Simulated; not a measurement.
The numbers below are computed, except where a source is named.
Es2+, configuration [Rn] 5f10 6d1 (not the ground configuration).

Code: a radial shooting solver on a logarithmic mesh with Libxc functionals. Model: scalar-relativistic Kohn-Sham, LDA (Slater exchange, Perdew-Wang correlation), spin-polarised, spherical densities, finite nucleus; open shells are filled with parallel spins first (spin-orbit coupling, left out, can overturn this in heavy ions); Fermi nuclear charge, rms radius 5.85 fm (estimated from 0.836 A^(1/3) + 0.57 fm).

Energy parts (eV):
| part | energy |
|---|---|
| total | -919129.74 |
| kinetic | 1116514.22 |
| electron-nucleus | -2358273.23 |
| Hartree | 336872.29 |
| exchange-correlation | -14243.03 |

Orbitals (lengths in bohr, moments of r in powers of bohr):
orbital,occ.,eigenvalue (eV),<r^2>
1s down,1,-138906.9,0.0002116
1s up,1,-138906.9,0.0002116
2s up,1,-26749.82,0.003129
2s down,1,-26749.77,0.003129
2p up,3,-21618.35,0.002918
2p down,3,-21618.30,0.002918
3s up,1,-6923.782,0.02008
3s down,1,-6923.229,0.02007
3p up,3,-5523.074,0.02220
3p down,3,-5522.494,0.02220
3d up,5,-4439.228,0.01861
3d down,5,-4438.748,0.01861
4s up,1,-1850.287,0.09120
4s down,1,-1849.872,0.09120
4p up,3,-1393.958,0.1087
4p down,3,-1393.571,0.1087
4d up,5,-981.5416,0.1176
4d down,5,-981.1134,0.1176
4f up,7,-561.5403,0.1118
4f down,7,-560.9529,0.1117
5s up,1,-439.4857,0.3731
5s down,1,-437.7564,0.3723
5p up,3,-293.1278,0.4810
5p down,3,-291.0172,0.4798
5d up,5,-152.4500,0.6499
5d down,5,-150.0662,0.6487
6s up,1,-77.6459,1.781
6s down,1,-75.4596,1.795
6p up,3,-43.0495,2.831
6p down,3,-41.2763,2.874
5f up,7,-24.6532,1.465
5f down,3,-22.2978,1.507
6d up,1,-15.3436,7.150
6d down,0,-14.1880,7.548

The highest occupied level is 6d up at -15.344 eV. Spin moment in Bohr magnetons: 5. Summed over all electrons, <r^2> = 56.70 bohr^2, which gives a Langevin (diamagnetic) susceptibility term of -44.9 x 10^-6 cm^3/mol. The density falls to 0.001 e/bohr^3 at r = 3.79 bohr.

Time and hardware: the run behind this took 0.4 s of wall time on one thread (processor not recorded).
